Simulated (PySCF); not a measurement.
Screening by computed properties: pick the candidate that meets the target.

Each SMILES stands for a single optimised conformer of the isolated species, non-relativistic unless stated; the electronic structure was computed with PySCF and density fitting.

The conformers computed, where there is a choice (atom-mapped SMILES and torsion angles):
- `[CH3:1][CH2:2][C@@H:3]1[C:4](=[O:5])[C@@H:6]([C:7]#[N:8])[C@@H:9]1[F:10]`: C1–C2–C3–C4 -73°
- `[CH2:1]=[C:2]([S:3][CH3:4])[Si@H:5]([CH3:6])[SiH2:7][NH2:8]`: C1–C2–S3–C4 -4°, C1–C2–Si5–C6 -129°, C2–Si5–Si7–N8 -171°, H–N8–Si7–Si5 -174°, H–N8–Si7–Si5 49°
- `[H]/[N:1]=[C:2](\[CH2:3][SiH3:4])[CH2:5][CH2:6][S:7][SiH3:8]`: N1–C2–C3–Si4 -90°, N1–C2–C5–C6 3°, C2–C5–C6–S7 179°, C5–C6–S7–Si8 167°

Question: Wanted: HOMO–LUMO gap between 6.1 eV and 6.4 eV (PBE0/pcSseg-1) and smallest rotational constant below 2 GHz (GFN2-xTB), at GFN2-xTB geometries. Which candidate meets both?
A. `C=C(SC)[Si@H](C)[SiH2]N`
B. `n1[nH]nc2ccc(cc12)C`
C. `C1C=CCCC=1`
D. `CC[C@@H]1C(=O)[C@@H](C#N)[C@@H]1F`
E. `[H]/N=C(\C[SiH3])CCS[SiH3]`

Answer: D. Computed values:
```csv
species,HOMO–LUMO gap,smallest rotational constant
n1[nH]nc2ccc(cc12)C,5.32 eV,0.831 GHz
C1C=CCCC=1,5.51 eV,2.730 GHz
C=C(SC)[Si@H](C)[SiH2]N,6.00 eV,0.580 GHz
CC[C@@H]1C(=O)[C@@H](C#N)[C@@H]1F,6.27 eV,0.724 GHz
[H]/N=C(\C[SiH3])CCS[SiH3],6.53 eV,0.361 GHz
```

Cost: 5 timed runs behind this (PBE0/pcSseg-1 NMR shielding; inputs of 14 to 21 atoms) took 13 s to 2.3 min of wall time each (median 55 s), on one thread of various Arm Neoverse and Intel Xeon processors (where recorded). Some hosts were shared with other jobs, which can slow a run.
